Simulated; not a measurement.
Species: BH2Se, charge 0, doublet. BH2Se (SMILES B[Se], doublet).
B3LYP-D3(BJ)/def2-TZVP minimum from the program:
```xyz
4

B      0.4282    -0.0372    -1.4615
H     -0.3018    -0.5211    -2.2694
H      1.4852     0.4183    -1.7697
Se    -0.0978     0.0085     0.3337
```
Charge 0, spin multiplicity 2.

Property: atomisation energy (electronic, to ground-state atoms), in kcal/mol. UHF or UKS for unpaired electrons; spin-orbit terms are left out. Correlated methods leave the cores frozen (noble-gas shells, and filled d and f shells in the p block). No relativity. CBS(X,Y): correlation extrapolated as X^-3, Hartree-Fock from the larger set (Q,5: extrapolated as (X+1)exp(-9√X)). A bracket is a step between two methods taken in the basis named. Double hybrids freeze cores in their MP2 part. For partners of very few electrons the exact lower level stands in for a higher one.

CCSD(T)/CBS(cc-pVQZ,cc-pV5Z) + [CCSDT(Q) - CCSD(T)]/cc-pVTZ + [CCSDTQ - CCSDT(Q)]/cc-pVDZ gives 272.1 kcal/mol.

Question: How far off this value is PBE/def2-TZVPD, in which direction, and which of these levels come nearer: r2SCAN/def2-TZVPD, B3LYP/def2-TZVPD, PBE0/def2-TZVPD, wB97M-V/def2-TZVPD, B2PLYP/def2-TZVPD, CCSD(T)/CBS(cc-pVQZ,cc-pV5Z)?

Answer: PBE gives 280.6 kcal/mol, 8.5 kcal/mol above it. Differences of the others: r2SCAN/def2-TZVPD 8.8; B3LYP/def2-TZVPD 4.2; PBE0/def2-TZVPD 4.6; wB97M-V/def2-TZVPD 3.3; B2PLYP/def2-TZVPD 0.5; CCSD(T)/CBS(cc-pVQZ,cc-pV5Z) -0.4 kcal/mol. Nearer than PBE: B3LYP/def2-TZVPD, PBE0/def2-TZVPD, wB97M-V/def2-TZVPD, B2PLYP/def2-TZVPD, CCSD(T)/CBS(cc-pVQZ,cc-pV5Z).
